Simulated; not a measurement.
Values are calculated unless marked as measured or tabulated.
All-electron atom: Hg in [Hg].

Code: a radial shooting solver on a logarithmic mesh with Libxc functionals. Model: scalar-relativistic Kohn-Sham, r2SCAN, spin-polarised, spherical densities, finite nucleus; meta-GGA in the generalised Kohn-Sham scheme; Fermi nuclear charge, rms radius 5.4648 fm.

Energy parts (hartree):
| part | energy |
|---|---|
| total | -19620.2429 |
| kinetic | 22013.0940 |
| electron-nucleus | -48869.1689 |
| Hartree | 7606.7435 |
| exchange-correlation | -370.9116 |

Orbitals (lengths in bohr, moments of r in powers of bohr):
\begin{tabular}{lrrr}
orbital & occ. & eigenvalue (hartree) & <r^2> \\ \hline
1s & 2 & -3059.006 & 0.0003810 \\
2s & 2 & -543.2330 & 0.005796 \\
2p & 6 & -468.4403 & 0.004899 \\
3s & 2 & -129.3273 & 0.03728 \\
3p & 6 & -107.6222 & 0.03844 \\
3d & 10 & -84.71533 & 0.03189 \\
4s & 2 & -28.68030 & 0.1797 \\
4p & 6 & -21.53360 & 0.2053 \\
4d & 10 & -13.00292 & 0.2326 \\
5s & 2 & -4.42960 & 0.9188 \\
4f & 14 & -3.56401 & 0.2811 \\
5p & 6 & -2.51159 & 1.228 \\
5d & 10 & -0.37625 & 2.668 \\
6s & 2 & -0.25864 & 8.197 \\
\end{tabular}

The highest occupied level is 6s at -7.038 eV. Summed over all electrons, <r^2> = 60.79 bohr^2, which gives a Langevin (diamagnetic) susceptibility term of -48.2 x 10^-6 cm^3/mol.

The calculation behind this took 0.28 s of wall time on one thread (processor not recorded).
